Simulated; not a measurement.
`C#[C][In]([CH3])[I]` + H–F → `[CH3][In]([F])[I]` + acetylene at 600 K and 1 bar (ligand exchange at the In–C bond).

Calculated with an electronic-structure code (gas phase, PBE0-D4/def2-TZVP geometries, no zero-point term in ΔE). CCSD(T)/CBS adds triple-zeta CCSD(T) − MP2 to the extrapolated MP2 energy (def2 sets, frozen cores). This one scheme is used for every species. Elements past krypton have def2 core potentials. For I, In outer-core shells are correlated without core-valence functions, which leaves a few kJ/mol of doubt a bond.

```csv
species,CCSD(T)/CBS energy (Eh),H − E (kJ/mol),S (J/(mol·K))
`C#[C][In]([CH3])[I]`,-603.81525,207.4,506.9
H–F,-100.39570,42.3,194.0
`[CH3][In]([F])[I]`,-626.99744,151.9,458.8
`C#C`,-77.22717,96.2,235.4
```

H − E and S are ideal-gas, rigid-rotor, harmonic terms from PBE0-D4/def2-TZVP, for one conformer and one mirror image of each species. 1 Eh = 2625.50 kJ/mol, R = 8.31446 J/(mol·K).

Problem. By hand: ΔE, ΔH, ΔS and ΔG.

Solution. ΔE = (-626.99744) + (-77.22717) − (-603.81525) − (-100.39570) = -0.01366 Eh = -35.9 kJ/mol. Δ(H − E) = 151.9 + 96.2 − 207.4 − 42.3 = -1.6, so ΔH = -37.5 kJ/mol. ΔS = 458.8 + 235.4 − 506.9 − 194.0 = -6.7 J/(mol·K). ΔG = -37.5 − 600 × (-6.7)/1000 = -33.5 kJ/mol.

Problem. By hand: the equilibrium constant, and the temperature at which ΔG would vanish if ΔH and ΔS stayed fixed.

Solution. log₁₀ K = −ΔG/(RT ln 10) = 2.9. ΔG = 0 at ΔH/ΔS = 5597 K, far beyond where these terms or the molecules hold.

The number of gas molecules stays the same, so ΔS is small and ΔH decides. A doubt of 5 kJ/mol in ΔE shifts log₁₀ K by 0.4 here. Other conformers and mirror images would add mixing entropy, several J/(mol·K) or more a flexible species. Modes under 60 cm⁻¹, often nearly free rotors, make the harmonic entropy too high. These are equilibria of isolated gas molecules and say nothing of rates. Largest T1 diagnostic: 0.013 (customary marks: 0.02 for closed shells, 0.045 for open ones).

Wall times of runs on species here (2 to 9 atoms): PBE0-D4/def2-TZVP relaxation (4 runs), 0.76 s to 1.7 min each; PBE0-D4/def2-TZVP vibrational analysis (4 runs), 1.2 s to 2.9 min each. They ran on 2 to 4 threads of Arm Neoverse V2 (where recorded). Some hosts were shared with other jobs. The program was a development build.
